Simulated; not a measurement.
Cost and result up the ladder for C₂₄H₃₀, a nanocrystal cut from hexagonal diamond (54 atoms). Total charge 0; singlet. Geometry: PBE-D4/def2-SVP.

```xyz
54

C    -0.5237   -0.6099    2.7882
C    -0.4389    0.8937    3.1661
C    -0.3766   -2.3344    0.8876
C    -1.4979   -2.5739   -0.1394
C    -0.2927   -0.8107    1.2815
C    -1.3467    0.0125    0.4971
C    -0.1484    1.7332    1.9144
C    -1.2614    1.5320    0.8725
C    -1.2121   -1.7248   -1.3911
C    -1.1386   -0.1935   -1.0254
C    -2.2012    0.6145   -1.7882
C    -0.9974    2.3527   -0.4009
C    -2.1210    2.1210   -1.4208
C     0.9481   -2.8138    0.2675
C     1.0928   -0.2268    0.9029
C     1.1807    1.2925    1.2786
C     1.2449   -1.9658   -0.9823
C     0.1164   -2.2068   -2.0010
C     1.3490   -0.4375   -0.6115
C     0.2632    0.3785   -1.3592
C     1.4992    2.1079    0.0144
C     0.3502    1.8984   -0.9860
C     2.7327    0.1306   -0.9673
C     2.8251    1.6359   -0.5983
H    -1.5149   -1.0342    3.0569
H     0.2296   -1.2055    3.3472
H    -1.3868    1.2389    3.6294
H     0.3577    1.0677    3.9195
H    -0.5871   -2.9238    1.8053
H    -2.4920   -2.3359    0.2887
H    -1.5308   -3.6499   -0.4152
H    -2.3562   -0.3569    0.7685
H    -0.0881    2.8097    2.1864
H    -2.2281    1.8574    1.3141
H    -2.0295   -1.8714   -2.1288
H    -3.2040    0.1985   -1.5518
H    -2.0515    0.4607   -2.8784
H    -0.9407    3.4319   -0.1390
H    -3.0831    2.4760   -0.9958
H    -1.9321    2.7386   -2.3236
H     0.8637   -3.8848   -0.0168
H     1.7785   -2.7548    0.9990
H     1.8729   -0.7717    1.4720
H     1.9977    1.4429    2.0169
H     2.2125   -2.2875   -1.4231
H     0.0496   -3.2904   -2.2379
H     0.3264   -1.6948   -2.9612
H     0.4348    0.2776   -2.4499
H     1.5666    3.1860    0.2781
H     0.5607    2.4915   -1.9020
H     3.5088   -0.4597   -0.4346
H     2.9147   -0.0267   -2.0521
H     3.6492    1.8162    0.1234
H     3.0558    2.2492   -1.4944
```

The program on 2 threads of AMD EPYC 7R13 on a shared host and a share (18 GiB) of an NVIDIA H100 80GB HBM3. Times are rough, and most runs start from the orbitals of an earlier one. PBE0-D4/def2-TZVP serves as the yardstick here, not as an exact answer. Differences are given only for rows in sets of like size (and for xTB, whose basis is part of the method), since another set adds its own error. Binding counts from free atoms at the same level (C triplet, H doublet; other spins of the atoms weren't run), without zero-point energy or a counterpoise term.

Single mean-field runs in def2-SVP, def2-TZVP are fitted with def2-universal-jkfit.

```
                            level  functions  wall time
                  PBE-D4/def2-SVP        486      4.2 s
                 PBE0-D4/def2-SVP        486      4.6 s
                 PBE-D4/def2-TZVP        924      6.5 s
                PBE0-D4/def2-TZVP        924      7.5 s
r2SCAN-D4/def2-TZVP (with forces)        924       13 s
```

Problem. Estimate what each level gives for the binding energy per atom (eV).

Solution. 
| level | binding energy per atom (eV) | difference from PBE0-D4/def2-TZVP (eV) |
| --- | --- | --- |
| PBE-D4/def2-SVP | 4.98 | – |
| PBE0-D4/def2-SVP | 4.93 | – |
| PBE-D4/def2-TZVP | 4.90 | 0.06 |
| PBE0-D4/def2-TZVP | 4.84 | 0.00 |
| r2SCAN-D4/def2-TZVP (with forces) | 4.78 | -0.06 |
